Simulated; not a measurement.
A set of 12 reactions (substitution), with CCSD(T)/CBS values in kJ/mol:

```
                                                                                 reaction    ΔE
               `CO[SiH2]S[SiH2]OC` + `C[O][Zn][OH]` → `C[O][Zn][O]C` + `CO[SiH2]S[SiH2]O`  -2.8
          `CB(N)[SiH2][SiH3]` + `N[SiH](N)[SiH3]` → `CN[SiH](N)[SiH3]` + `NB[SiH2][SiH3]`  85.8
                                                    `CCCC(=O)OC` + H–F → `CCCF` + `COC=O`  71.9
                                                `CCCCCCCCCCS` + NH₃ → `NCCS` + `CCCCCCCC`  30.7
                                    `[NH2][AlH][CH2]Br` + HCl → `[NH2][AlH][CH2]Cl` + HBr  17.4
                                                   `FCOCC(F)F` + HBr → `FC(F)Br` + `COCF`  41.7
                                                         `C=C(N)N` + HI → `C=C(N)I` + NH₃   8.1
                                      `B/C(O)=C(/O)[SiH3]` + H–F → `B/C(O)=C(\O)F` + SiH₄  70.1
                    `[CH3][AlH][NH][AlH2]` + `[SH][Au]` → `C[S][Au]` + `[AlH2][NH][AlH2]`  59.7
`C[CH2][Al]([F])[Br]` + `C[NH][SnH]([F])[Cl]` → `CC[N](C)[SnH]([F])[Cl]` + `[F][AlH][Br]`  48.6
                   `[OH][GeH2][CH2][GeH2][OH]` + HCl → `[OH][GeH2][CH2]Cl` + `[OH][GeH3]`  92.2
                                   `CN=C=C=O` + `[NH2][InH2]` → `C[NH][InH2]` + `N=C=C=O`  28.5
```

Calculated with an electronic-structure code (gas phase, PBE0-D4/def2-TZVP geometries, no zero-point term in ΔE). CCSD(T)/CBS adds triple-zeta CCSD(T) − MP2 to the extrapolated MP2 energy (def2 sets, frozen cores). This one scheme is used for every species. Double bonds are as drawn, so ΔE can hold a change between cis and trans. Functionals use def2-TZVPP. B3LYP here is the variant with VWN-RPA as its local correlation; programs differ in this. def2 core potentials past Kr. For Au, Br, Ge, I, In, Sn outer-core shells are correlated without core-valence functions, which leaves a few kJ/mol of doubt a bond. Scalar relativity is left out up to krypton. Each species was taken in one conformer, which may not be the lowest. Close contacts that the SMILES don't draw, and that count in the energies: Br···Al 2.84 Å in `[NH2][AlH][CH2]Br`; Cl···Al 2.70 Å in `[NH2][AlH][CH2]Cl`.

Task: Give the mean, mean absolute and largest difference (level minus CCSD(T)/CBS, kJ/mol) for: r2SCAN-D4, ωB97X-V, B2PLYP, PBE, r2SCAN, PBE0, B3LYP, MP2/def2-TZVPP, CCSD/def2-TZVPP, CCSD(T)/def2-TZVPP, HF/def2-QZVPP, MP2/def2-QZVPP, SCS-MP2/def2-QZVPP, CCSD/CBS(def2). (Estimate.)

Result: The calculation gave: 
| level | mean | mean absolute | largest |
| --- | --- | --- | --- |
| r2SCAN-D4 | -3.6 | 7.9 | -29.0 |
| ωB97X-V | -3.7 | 7.1 | -26.9 |
| B2PLYP | -4.1 | 7.6 | -21.7 |
| PBE | -7.2 | 11.4 | -31.7 |
| r2SCAN | -4.3 | 8.9 | -31.0 |
| PBE0 | -3.9 | 9.3 | -28.4 |
| B3LYP | -6.8 | 12.3 | -33.8 |
| MP2/def2-TZVPP | 1.0 | 2.5 | 6.6 |
| CCSD/def2-TZVPP | -0.5 | 4.2 | -13.5 |
| CCSD(T)/def2-TZVPP | -0.9 | 3.0 | -10.8 |
| HF/def2-QZVPP | -4.6 | 14.1 | -39.7 |
| MP2/def2-QZVPP | 1.4 | 3.6 | -7.0 |
| SCS-MP2/def2-QZVPP | -1.6 | 2.4 | -4.5 |
| CCSD/CBS(def2) | 0.4 | 1.8 | 5.0 |

The largest T1 diagnostic in the set is 0.025, for `[SH][Au]` (customary mark 0.02).

CCSD(T)/CBS is a level of theory with its own doubt, and the functionals carry their triple-zeta basis error, so these figures describe this set and don't rank the functionals.

Wall times of runs on species here (2 to 33 atoms): PBE0-D4/def2-TZVPP single point (44 runs), 0.15 to 14 s each on 2 to 11 threads, plus one NVIDIA H100 GPU for 9 of the runs; r2SCAN-D4/def2-TZVPP single point (44 runs), 0.5 to 12 s each on 2 to 11 threads, plus one NVIDIA H100 GPU for 9 of the runs; CCSD(T)/def2-QZVPP single point (9 runs), 0.75 to 29 s each on 2 to 4 threads, plus one NVIDIA H100 GPU for 2 of the runs; MP2/def2-QZVPP single point (33 runs), 2.8 to 41 s each on 2 to 11 threads, plus one NVIDIA H100 GPU for 9 of the runs; CCSD(T)/def2-TZVPP single point (42 runs), 0.25 s to 16 min each on 2 to 11 threads, plus one NVIDIA H100 GPU for 9 of the runs; PBE0-D4/def2-TZVP vibrational analysis (32 runs), 1.2 s to 3.6 min each on 2 to 4 threads, plus one NVIDIA H100 GPU for one of the runs. They ran on various AMD EPYC, Arm Neoverse and Intel Xeon processors (where recorded). Some hosts and some GPUs were shared with other jobs. The program was a development build.
